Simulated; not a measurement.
Reactions of `O[C]([GaH2])=N[SiH3]`.

Computed with an electronic-structure code on PBE0-D4/def2-TZVP structures; ΔE is electronic, products minus reactants. CBS: MP2 limit from def2 TZ/QZ plus the TZ coupled-cluster correction, frozen cores. This one scheme is used for every species, atoms too. Double bonds are as drawn, so ΔE can hold a change between cis and trans. Open shells (•) are unrestricted, without spin–orbit coupling. Spin–orbit coupling would lower the free atoms: a little for C, O, Si; clearly for Ga. For Ga, Se outer-core shells are correlated without core-valence functions, so the limit isn't a true one: a few kJ/mol of doubt a bond, and 10 to 20 or more in all where bonds break to atoms. Scalar relativity is left out up to krypton. One conformer a species, not always the lowest.

| reaction | CCSD/CBS(def2) (kJ/mol) | MP2/CBS(def2) (kJ/mol) | CCSD(T)/CBS(def2) (kJ/mol) |
| --- | --- | --- | --- |
| `O/[C]([GaH2])=N/[SiH3]` + `CC[SiH2]O` → `CC[SiH2]O[SiH3]` + `N=[C](O)[GaH2]` | -48 | -41 | -43 |
| `O/[C]([GaH2])=N/[SiH3]` + `B1B[SiH2]1` → `[GaH2][B]1B[SiH2]1` + `O/C=N/[SiH3]` | -40 | -40 | -37 |
| `O/[C]([GaH2])=N/[SiH3]` + `OB(O)Cl` → `OB(Cl)O[SiH3]` + `N=[C](O)[GaH2]` | -30 | -24 | -26 |
| `O/[C]([GaH2])=N/[SiH3]` → `[NH2][GaH][SiH2]C=O` | -17 | -8 | -14 |
| `O/[C]([GaH2])=N/[SiH3]` + `PP` → `P[PH][GaH2]` + `O/C=N/[SiH3]` | -48 | -56 | -49 |
| `O/[C]([GaH2])=N/[SiH3]` + H₂Se → `[GaH2][SeH]` + `O/C=N/[SiH3]` | -118 | -118 | -114 |
| `O/[C]([GaH2])=N/[SiH3]` + `C[SiH2]N` → `C[SiH2][GaH2]` + `N/C(O)=N\[SiH3]` | 42 | 51 | 46 |
| `O/[C]([GaH2])=N/[SiH3]` → C• + Ga• + 6 H• + N• + O• + Si• | 3557 | 3679 | 3624 |
| `O/[C]([GaH2])=N/[SiH3]` + `N=CO` → `O/C=[N]/[GaH2]` + `O/C=N/[SiH3]` | -36 | -38 | -33 |
| `O/[C]([GaH2])=N/[SiH3]` + NH₃ → `N/C(O)=N\[SiH3]` + `[GaH3]` | 10 | 16 | 16 |

Largest T1 diagnostic: 0.016, for `[NH2][GaH][SiH2]C=O`.

Wall times of runs on species here (3 to 15 atoms): PBE0-D4/def2-TZVP relaxation (21 runs), 2.3 s to 2.9 min each on 2 to 4 threads, plus one NVIDIA H100 GPU for one of the runs; PBE0-D4/def2-TZVP vibrational analysis (17 runs), 4.5 s to 4 min each on 2 to 4 threads. They ran on various AMD EPYC, Arm Neoverse and Intel Xeon processors (where recorded). Some hosts and some GPUs were shared, so the times are rough. The program was a development build.
